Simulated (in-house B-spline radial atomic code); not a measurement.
Ionisation energies along the 98-electron series, configuration [Rn] 5f12, as differences of self-consistent energies. NIST's values go from ground level to ground level; the uncertainty of those that are theory runs from under 0.1 % in few-electron ions to several per cent in heavy many-electron ones. Computed with a radial B-spline atomic code at the basis-set limit: non-relativistic Hartree-Fock, average of the configuration, point nuclei.

For ions that NIST doesn't list, the configuration is carried over from the isoelectronic series.

This level leaves out relativity, spin-orbit splitting included, which matters for heavy ions.

```
  ion  configuration after  ionisation energy (eV)  IE/(q+1)² (eV)
Rg13+            [Rn] 5f11                   324.1          1.6533
Cn14+            [Rn] 5f11                   358.8          1.5946
Fl16+            [Rn] 5f11                       ?               ?
Mc17+            [Rn] 5f11                   470.5           1.452
Lv18+            [Rn] 5f11                   510.1          1.4131
Ts19+            [Rn] 5f11                       ?               ?
Og20+            [Rn] 5f11                   593.1           1.345
```

Fill in the row of Fl16+.

ionisation energy (eV): 432.0; IE/(q+1)² (eV): 1.4948.

Fill in the row of Ts19+.

ionisation energy (eV): 551.0; IE/(q+1)² (eV): 1.3776.

Cost: 14 timed runs behind this took 0.08 to 0.15 s of wall time each (median 0.12 s), on one thread (processor not recorded).
